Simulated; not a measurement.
Consider the formal exchange of groups at the Si–C bond: `FC([SiH3])[SiH2][SiH3]` + CH₃SH → `[SiH3][SiH2]CS` + `FC[SiH3]`.

Program: an electronic-structure code. Geometries: PBE0-D4/def2-TZVP. ΔE: electronic, gas phase. CBS: MP2 limit from def2 TZ/QZ plus the TZ coupled-cluster correction, frozen cores. This one scheme is used for every species. DFT in def2-TZVPP. B3LYP here is the variant with VWN-RPA as its local correlation; programs differ in this. Each species was taken in one conformer, which may not be the lowest.

`FC([SiH3])[SiH2][SiH3]`:

Z-matrix (Å, degrees):
```
C
Si 1 1.894
Si 1 1.903 2 115.4
F 1 1.408 2 108.8 3 122.4
H 1 1.098 2 108.5 3 -121.3
H 2 1.485 1 109.8 3 -59.4
H 2 1.485 1 110.0 3 180.0
H 2 1.487 1 108.1 3 60.1
Si 3 2.341 1 111.8 2 63.1
H 3 1.489 1 109.0 2 -175.1
H 3 1.490 1 107.2 2 -57.9
H 9 1.486 3 110.5 1 55.3
H 9 1.487 3 110.6 1 -65.5
H 9 1.488 3 109.1 1 175.1
```

CH₃SH:

Z-matrix (Å, degrees):
```
C
S 1 1.806
H 1 1.089 2 111.5
H 1 1.089 2 111.5 3 -123.8
H 1 1.090 2 106.2 3 118.1
H 2 1.342 1 97.1 3 61.9
```

`[SiH3][SiH2]CS`:

Cartesian coordinates in Å:
```
Si 0.635 1.655 -1.233
Si -0.098 -0.457 -0.525
C -0.514 -0.462 1.312
S -1.025 -2.101 1.892
H 0.963 1.640 -2.684
H -0.424 2.675 -0.996
H 1.850 2.061 -0.475
H -1.299 -0.870 -1.300
H 0.980 -1.459 -0.762
H 0.308 -0.077 1.918
H -1.376 0.188 1.485
H 0.000 -2.794 1.368
```

`FC[SiH3]`:

Cartesian coordinates in Å:
```
F 0.885 1.417 0.976
C 0.231 0.191 0.925
Si -0.243 -0.231 -0.860
H -0.656 0.250 1.566
H 0.896 -0.569 1.348
H -0.936 -1.548 -0.848
H 0.976 -0.318 -1.703
H -1.154 0.807 -1.404
```

| level | ΔE (kcal/mol) |
| --- | --- |
| PBE-D4 | -0.9 |
| ωB97X-V | -1.1 |
| PBE | -1.5 |
| r2SCAN | -1.3 |
| PBE0 | -1.9 |
| B3LYP | -1.9 |
| HF/def2-TZVPP | -2.6 |
| SCS-MP2/def2-TZVPP | -2.2 |

What does CCSD(T)/CBS give? (Estimate.)

The calculation gave: -1.6 kcal/mol. The listed levels differ from it by 0.7, 0.5, 0.1, 0.3, -0.3, -0.3, -1.0, -0.6 kcal/mol.

Largest T1 diagnostic among the species: 0.013.

The D4 term adds +1.1 kcal/mol with B3LYP and +0.6 kcal/mol with PBE0; it sums over pairs of atoms, weighted by their polarisabilities, and B3LYP, whose exchange is more repulsive, gets the larger term.

CCSD(T)/CBS has its own doubt, a few kJ/mol and more with outer-core shells, so smaller differences from it don't rank the levels.

Wall times of runs on species here (6 to 14 atoms): PBE-D4/def2-TZVPP single point (4 runs), 0.4 to 3.7 s each on 2 to 4 threads, plus one NVIDIA H100 GPU for one of the runs; wB97X-V/def2-TZVPP single point (4 runs), 0.9 to 5.5 s each on 2 to 4 threads, plus one NVIDIA H100 GPU for one of the runs; PBE0-D4/def2-TZVP relaxation (4 runs), 2.7 to 30 s each on 2 to 4 threads, plus one NVIDIA H100 GPU for one of the runs; PBE0-D4/def2-TZVP vibrational analysis (2 runs), 7.5 to 55 s each on 2 to 4 threads. They ran on various AMD EPYC, Arm Neoverse and Intel Xeon processors. The hosts and some GPUs were shared, and the program was a development build.
